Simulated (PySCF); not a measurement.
# AtF: one state, many levels of theory

State: ¹Σ⁺ (singlet), closed shell. Set-up: basis At cc-pVDZ-PP with ECP60, F cc-pVDZ; scalar-relativistic core potentials; PySCF 2.14. De refers to At + F in their high-spin ground configurations, without counterpoise correction. A positive dipole means At(−)F(+).

```tsv
Level	Re (Å)	ωe (cm⁻¹)	De (eV)	μ (D)
RHF	2.016	635	0.315	-3.46
RHF-MP2	2.053	577	2.23	n/a
RHF-SCS-MP2	2.058	568	2.13	n/a
RHF-CCSD	2.056	568	1.93	n/a
RHF-CCSD(T)	2.066	548	2.05	n/a
PBE	2.071	550	2.99	-2.59
PW91	2.069	552	3.03	-2.60
r²SCAN	2.054	570	2.58	-2.71
B3LYP	2.058	568	2.54	-2.81
PBE0	2.043	586	2.45	-2.81
r²SCAN0	2.035	597	2.13	-2.88
```

The bond length runs from 2.016 Å (RHF) to 2.071 Å (PBE). De spans 0.32 eV (RHF, mean field) to 3.03 eV (PW91, GGA). Correlation at CCSD(T) changes the Hartree–Fock bond energy by +1.73 eV; the triples alone change it by +0.12 eV.

Correlated steps freeze 5 core orbitals. Correlated levels converge slowly with the basis: in double zeta they bind strong bonds too weakly, by up to about 1 eV, and carry superposition errors of some tenths. These are scalar-relativistic numbers at best; spin–orbit coupling would shift them, the dissociation energy most. Where the molecule has an RHF reference, its open-shell atoms are computed with UHF.
